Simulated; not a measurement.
C3H10Si2 can be A, `C[Si]1([SiH3])CC1`, or B, `C[SiH]1C[SiH2]C1`.

Isolated molecules relaxed with PBE0-D4/def2-TZVP; ΔE leaves out vibrations. CCSD(T)/CBS adds triple-zeta CCSD(T) − MP2 to the extrapolated MP2 energy (def2 sets, frozen cores). DFT in def2-TZVPP. B3LYP here is the variant with VWN-RPA as its local correlation; programs differ in this.

(1) Which isomer does CCSD(T)/CBS put lower? Give the gap. (An estimate is asked.)

(2) Give E(B) − E(A) in kJ/mol with PBE-D4, B2PLYP, ωB97M-V, CCSD(T)/def2-TZVPP, CCSD/def2-TZVPP, HF/def2-TZVPP, B3LYP. (Best estimate.)

Largest T1 diagnostic: 0.011.

Answers

(1) The calculation gave: B, by 135.2 kJ/mol.

(2) The program gave: PBE-D4 -116.3, B2PLYP -129.7, ωB97M-V -139.7, CCSD(T)/def2-TZVPP -131.1, CCSD/def2-TZVPP -133.3, HF/def2-TZVPP -139.5, B3LYP -122.3. None reverses the order clearly.

From PBE to PBE0 (25 % exact exchange), in def2-TZVPP and without D4, E(B) − E(A) moves by −10.8 kJ/mol. The D4 term adds −4.4 kJ/mol with B3LYP and −2.0 kJ/mol with PBE0; it sums over pairs of atoms, weighted by their polarisabilities, and B3LYP, whose exchange is more repulsive, gets the larger term.

Wall times of runs on species here (15 atoms): PBE-D4/def2-TZVPP single point (2 runs), 2.8 to 3 s each; CCSD(T)/def2-TZVPP single point (2 runs), 9.4 to 9.5 min each. They ran on 4 threads of AMD EPYC 7B13 or AMD EPYC 7R13. The hosts were shared with other jobs. The program was a development build.
